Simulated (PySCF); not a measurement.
PySCF input (M06-2X/def2-TZVPD):

```python
from pyscf import gto, scf, dft

mol = gto.M(
    atom='''
    Al   -0.09986280   -0.13040329    0.16035459
    H     1.29902809    0.23450594    0.81841256
    H    -0.16868356    1.06853116   -1.28130801
    H     0.16787192    0.39220571   -1.62171419
    ''',
    basis='def2-tzvpd',
    charge=0,
    spin=2,
    verbose=4,
)

mf = dft.UKS(mol, xc='m062x').density_fit(auxbasis='def2-universal-jkfit')
mf.grids.level = 4
mf.conv_tol = 1e-9
mf.max_cycle = 100
mf.max_memory = 1500
mf.kernel()
if not mf.converged:
    mf = mf.newton()
    mf.kernel(mf.make_rdm1())
for _ in range(2):
    mo, _, stable, _ = mf.stability(return_status=True)
    if stable:
        break
    mf.kernel(mf.make_rdm1(mo, mf.mo_occ))
mf.analyze()
```

Output:

```
PySCF version 2.14.0

[INPUT] verbose = 4
[INPUT] num. atoms = 4
[INPUT] num. electrons = 16
[INPUT] charge = 0
[INPUT] spin (= nelec alpha-beta = 2S) = 2
[INPUT] symmetry False subgroup None
[INPUT] Mole.unit = angstrom
[INPUT] Symbol           X                Y                Z      unit          X                Y                Z       unit  Magmom
[INPUT]  1 Al    -0.099862800000  -0.130403290000   0.160354590000 AA   -0.188713342032  -0.246426503842   0.303026257917 Bohr   0.0
[INPUT]  2 H      1.299028090000   0.234505940000   0.818412560000 AA    2.454807318217   0.443152001184   1.546575595304 Bohr   0.0
[INPUT]  3 H     -0.168683560000   1.068531160000  -1.281308010000 AA   -0.318765730117   2.019231247964  -2.421321220111 Bohr   0.0
[INPUT]  4 H      0.167871920000   0.392205710000  -1.621714190000 AA    0.317231952805   0.741161376391  -3.064595671421 Bohr   0.0

nuclear repulsion = 12.6951405302429
number of shells = 30
number of NR pGTOs = 102
number of NR cGTOs = 70
basis = def2-tzvpd
ecp = {}

******** <class 'pyscf.df.df_jk.DFUKS'> ********
method = DFUKS
initial guess = minao
damping factor = 0
level_shift factor = 0
DIIS = <class 'pyscf.scf.diis.CDIIS'>
diis_start_cycle = 1
diis_space = 8
diis_damp = 0
SCF conv_tol = 1e-09
SCF conv_tol_grad = None
SCF max_cycles = 100
direct_scf = False
number electrons alpha = 9  beta = 7
XC library pyscf.dft.libxc version 7.1.2
    S. Lehtola, C. Steigemann, M. J. T. Oliveira, and M. A. L. Marques,  SoftwareX 7, 1–5 (2018)
XC functionals = m062x
    Y. Zhao and D. G. Truhlar,  Theor. Chem. Acc. 120, 215 (2008)
    Y. Zhao and D. G. Truhlar,  Theor. Chem. Acc. 120, 215 (2008)
radial grids:
    Treutler-Ahlrichs [JCP 102, 346 (1995); DOI:10.1063/1.469408] (M4) radial grids

becke partition: Becke, JCP 88, 2547 (1988); DOI:10.1063/1.454033
pruning grids: <function nwchem_prune>
grids dens level: 4
symmetrized grids: False
atomic radii adjust function: <function treutler_atomic_radii_adjust>
small_rho_cutoff = 0
Set gradient conv threshold to 3.16228e-05
tot grids = 75816
******** <class 'pyscf.df.df.DF'> ********
auxbasis = def2-universal-jkfit
init E= -243.878133516339
  alpha nocc = 9  HOMO = -0.0867370247030461  LUMO = 0.00737431975398017
  beta  nocc = 7  HOMO = -0.40431475745565  LUMO = -0.172101708262726

WARN: HOMO -0.0867370247030461 >= LUMO -0.172101708262726

[...]
  beta  nocc = 7  HOMO = -0.388498870197864  LUMO = -0.148328315192908
  HOMO = -0.194934932414  LUMO = -0.148328315193  gap/eV = 1.26823
Extra cycle  E= -244.070084238274  delta_E= -3e-11  |g|= 2.63e-06  |ddm|= 2.3e-05
converged SCF energy = -244.070084238274  <S^2> = 2.002323  2S+1 = 3.0015483
uhf_internal: lowest eigs of H = [0.20203523 0.26403758 0.27626909]
<class 'pyscf.df.df_jk.DFUKS'> wavefunction is stable in the internal stability analysis
**** SCF Summaries ****
Total Energy =                        -244.070084238273949
Nuclear Repulsion Energy =              12.695140530242870
One-electron Energy =                 -363.607447802381387
Two-electron Energy =                  106.842223033864570
Two-electron Coulomb Energy =          126.480901334442180
DFT Exchange-Correlation Energy =      -19.638678300577602
HOMO-LUMO gap [eV] =                     1.268230652297023
**** MO energy ****
                             alpha | beta                alpha | beta
MO #1   energy= -56.8633371657453  | -56.8558155117685  occ= 1 | 1
MO #2   energy= -4.39270991309031  | -4.38594735107623  occ= 1 | 1
MO #3   energy= -2.89718060621395  | -2.89202355280455  occ= 1 | 1
MO #4   energy= -2.89587698964887  | -2.88554432412739  occ= 1 | 1
MO #5   energy= -2.89341922580432  | -2.88549909359485  occ= 1 | 1
MO #6   energy= -0.613642646071829 | -0.589427635158414 occ= 1 | 1
MO #7   energy= -0.424846396963632 | -0.388498870197864 occ= 1 | 1
MO #8   energy= -0.27190039997309  | -0.148328315192908 occ= 1 | 0
MO #9   energy= -0.194934932414276 | -0.0914564500817114 occ= 1 | 0
MO #10  energy= 0.0134058656043905 | -0.0136875444700912 occ= 0 | 0
MO #11  energy= 0.0320463026055773 | 0.00133653086823671 occ= 0 | 0
MO #12  energy= 0.0456824899182394 | 0.0205740240197578 occ= 0 | 0
MO #13  energy= 0.0534545469783459 | 0.0243554580513979 occ= 0 | 0
MO #14  energy= 0.081263646906662  | 0.0425882725302786 occ= 0 | 0
MO #15  energy= 0.0891019325846411 | 0.0482641756032804 occ= 0 | 0
MO #16  energy= 0.099785759926899  | 0.0788514745987321 occ= 0 | 0
MO #17  energy= 0.119953115581147  | 0.103343041084115  occ= 0 | 0
MO #18  energy= 0.132299568621121  | 0.128918092290384  occ= 0 | 0
MO #19  energy= 0.143462860313869  | 0.146224752186591  occ= 0 | 0
MO #20  energy= 0.160808381220626  | 0.152733930151783  occ= 0 | 0
MO #21  energy= 0.174124276807285  | 0.180736926801311  occ= 0 | 0
MO #22  energy= 0.201432022945527  | 0.189389668050771  occ= 0 | 0
MO #23  energy= 0.230125123531305  | 0.20199604954421   occ= 0 | 0
MO #24  energy= 0.245725642805667  | 0.209245110866011  occ= 0 | 0
MO #25  energy= 0.265362027808976  | 0.218537008678026  occ= 0 | 0
MO #26  energy= 0.281524355925675  | 0.223984542976383  occ= 0 | 0
MO #27  energy= 0.282681875919204  | 0.227438300802078  occ= 0 | 0
MO #28  energy= 0.296146686147736  | 0.229709070316683  occ= 0 | 0
MO #29  energy= 0.310451861269243  | 0.252945018296906  occ= 0 | 0
MO #30  energy= 0.346534366215271  | 0.270351630265463  occ= 0 | 0
MO #31  energy= 0.34722282978948   | 0.290653854634677  occ= 0 | 0
MO #32  energy= 0.383190436936734  | 0.337286638310774  occ= 0 | 0
MO #33  energy= 0.383499042853743  | 0.347307810838211  occ= 0 | 0
MO #34  energy= 0.404229874998615  | 0.371424936106978  occ= 0 | 0
MO #35  energy= 0.435715957734574  | 0.379980230556267  occ= 0 | 0
MO #36  energy= 0.476739397292624  | 0.451345571917052  occ= 0 | 0
MO #37  energy= 0.494527339324568  | 0.458319010404647  occ= 0 | 0
MO #38  energy= 0.569614199091763  | 0.523590128386703  occ= 0 | 0
MO #39  energy= 0.68857497671171   | 0.666748501051787  occ= 0 | 0
MO #40  energy= 0.75601170497467   | 0.682506262855224  occ= 0 | 0
MO #41  energy= 0.77420000366644   | 0.702499038193385  occ= 0 | 0
MO #42  energy= 0.784776425636212  | 0.706747264342011  occ= 0 | 0
MO #43  energy= 0.798757255278426  | 0.73957191208738   occ= 0 | 0
MO #44  energy= 0.801769523474569  | 0.749023085764082  occ= 0 | 0
MO #45  energy= 0.812817898291496  | 0.756620594379222  occ= 0 | 0
MO #46  energy= 0.819940912184339  | 0.768685333737949  occ= 0 | 0
MO #47  energy= 0.836215504838325  | 0.801388876685723  occ= 0 | 0
MO #48  energy= 0.84506673448427   | 0.806504625549787  occ= 0 | 0
MO #49  energy= 0.906503433377095  | 0.857445956437976  occ= 0 | 0
MO #50  energy= 0.937224292124805  | 0.889503054732844  occ= 0 | 0
MO #51  energy= 0.981845163243667  | 0.931340431999802  occ= 0 | 0
MO #52  energy= 1.51982277988856   | 1.63856944138132   occ= 0 | 0
MO #53  energy= 1.61104162704654   | 1.68807041187983   occ= 0 | 0
MO #54  energy= 1.67951123737103   | 1.70928992994917   occ= 0 | 0
MO #55  energy= 1.79508003586434   | 1.80296798472375   occ= 0 | 0
MO #56  energy= 1.90257656443284   | 1.90616616421222   occ= 0 | 0
MO #57  energy= 1.91217825497924   | 1.92673705696902   occ= 0 | 0
MO #58  energy= 1.92883644345554   | 1.9481265342144    occ= 0 | 0
MO #59  energy= 2.02059709593767   | 2.01785139486719   occ= 0 | 0
MO #60  energy= 2.17294409917467   | 2.17869093738833   occ= 0 | 0
MO #61  energy= 2.19910085540983   | 2.23585708402004   occ= 0 | 0
MO #62  energy= 2.3311665048814    | 2.37911141592281   occ= 0 | 0
MO #63  energy= 2.50165373971028   | 2.56623848139305   occ= 0 | 0
MO #64  energy= 2.75859851077343   | 2.81759922618452   occ= 0 | 0
MO #65  energy= 2.86097417499329   | 2.98184968318868   occ= 0 | 0
MO #66  energy= 3.02094960308801   | 3.44129947835211   occ= 0 | 0
MO #67  energy= 6.99739665524886   | 7.00591526095583   occ= 0 | 0
MO #68  energy= 9.27544448065528   | 9.31863368858021   occ= 0 | 0
MO #69  energy= 9.37407562136444   | 9.40010644929304   occ= 0 | 0
MO #70  energy= 9.46607489443927   | 9.48714294497396   occ= 0 | 0

To work with the spin densities directly, `use mulliken_meta_spin()` only printing them here.

 ** Mulliken spin pop alpha/beta on meta-lowdin orthogonal AOs **
 ** Mulliken Spin Density (per AO)  **
spin_pop of  0 Al 1s        0.00001
spin_pop of  0 Al 2s        0.00019
spin_pop of  0 Al 3s        0.42418
spin_pop of  0 Al 4s        0.00169
spin_pop of  0 Al 5s        0.00002
spin_pop of  0 Al 6s        0.00001
spin_pop of  0 Al 2px       0.00003
spin_pop of  0 Al 2py       0.00002
spin_pop of  0 Al 2pz       0.00001
spin_pop of  0 Al 3px       0.51332
spin_pop of  0 Al 3py       0.65086
spin_pop of  0 Al 3pz       0.13811
spin_pop of  0 Al 4px       0.00084
spin_pop of  0 Al 4py       0.00032
spin_pop of  0 Al 4pz       0.00103
spin_pop of  0 Al 5px       0.00027
spin_pop of  0 Al 5py       0.00015
spin_pop of  0 Al 5pz       0.00032
spin_pop of  0 Al 6px      -0.00005
spin_pop of  0 Al 6py       0.00001
spin_pop of  0 Al 6pz      -0.00001
spin_pop of  0 Al 3dxy      0.00119
spin_pop of  0 Al 3dyz      0.00364
spin_pop of  0 Al 3dz^2     0.00403
spin_pop of  0 Al 3dxz      0.00057
spin_pop of  0 Al 3dx2-y2    0.00066
spin_pop of  0 Al 4dxy     -0.00000
spin_pop of  0 Al 4dyz     -0.00001
spin_pop of  0 Al 4dz^2     0.00004
```
